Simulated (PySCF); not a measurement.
Isomers of C6H7F2NSi, mass 159.032 u with the commonest isotopes. Method: PBE0/pcSseg-1 in PySCF (dipole) on a GFN2-xTB geometry, gas phase. One conformer each, none proved a minimum here; rigid rotors.

Task: Order these by rotational constant B, smallest first.
A. `[CH2:1]=[C:2]1[CH2:3][C@@:4]([C:5]#[N:6])([CH:7]([F:8])[F:9])[SiH2:10]1` with C3–C4–C7–F8 52°
B. `[N:1]#[C:2][C@@:3]12[CH2:4][C@@H:5]1[C@@:6]2([SiH3:7])[CH:8]([F:9])[F:10]` with C5–C6–C8–F9 152°
C. `[CH:1]#[C:2][CH2:3][Si@:4]([CH3:5])([C:6]#[N:7])[CH:8]([F:9])[F:10]` with C2–C3–Si4–C5 55°, C3–Si4–C8–F9 -170°

Result: C (775.8 MHz), A (990.1 MHz), B (1116 MHz).

Task: Order these by rotational constant A, largest first.
A. `[N:1]#[C:2][C@@:3]12[CH2:4][C@@H:5]1[C@@:6]2([SiH3:7])[CH:8]([F:9])[F:10]` with C5–C6–C8–F9 152°
B. `[CH:1]#[C:2][CH2:3][Si@:4]([CH3:5])([C:6]#[N:7])[CH:8]([F:9])[F:10]` with C2–C3–Si4–C5 55°, C3–Si4–C8–F9 -170°
C. `[CH2:1]=[C:2]1[CH2:3][C@@:4]([C:5]#[N:6])([CH:7]([F:8])[F:9])[SiH2:10]1` with C3–C4–C7–F8 52°

Result: C (1517 MHz), B (1433 MHz), A (1377 MHz).

Task: Order these by radius of gyration √(Σ m r²/M), smallest first.
A. `[CH2:1]=[C:2]1[CH2:3][C@@:4]([C:5]#[N:6])([CH:7]([F:8])[F:9])[SiH2:10]1` with C3–C4–C7–F8 52°
B. `[N:1]#[C:2][C@@:3]12[CH2:4][C@@H:5]1[C@@:6]2([SiH3:7])[CH:8]([F:9])[F:10]` with C5–C6–C8–F9 152°
C. `[CH:1]#[C:2][CH2:3][Si@:4]([CH3:5])([C:6]#[N:7])[CH:8]([F:9])[F:10]` with C2–C3–Si4–C5 55°, C3–Si4–C8–F9 -170°

Result: B (2.132 Å), A (2.159 Å), C (2.386 Å).

```json
{"SMILES": "N#C[C@@]12C[C@@H]1[C@@]2([SiH3])C(F)F", "point group": "C1", "Ia (u·Å²)": "367.08", "Ib (u·Å²)": "452.86", "Ic (u·Å²)": "625.39", "κ": "0.08", "μa (D)": "4.34", "μb (D)": "2.17", "μc (D)": "2.91"}
{"SMILES": "C=C1C[C@@](C#N)(C(F)F)[SiH2]1", "point group": "C1", "Ia (u·Å²)": "333.04", "Ib (u·Å²)": "510.43", "Ic (u·Å²)": "638.87", "κ": "-0.45", "μa (D)": "3.46", "μb (D)": "1.97", "μc (D)": "0.69"}
{"SMILES": "C#CC[Si@](C)(C#N)C(F)F", "point group": "C1", "Ia (u·Å²)": "352.71", "Ib (u·Å²)": "651.45", "Ic (u·Å²)": "805.89", "κ": "-0.63", "μa (D)": "0.87", "μb (D)": "2.82", "μc (D)": "0.48"}
```

Run times: 3 timed runs behind this (PBE0/pcSseg-1 NMR shielding; inputs of 17 atoms) took 77 to 94 s of wall time each, on one thread of Arm Neoverse N1. The hosts were shared with other jobs.
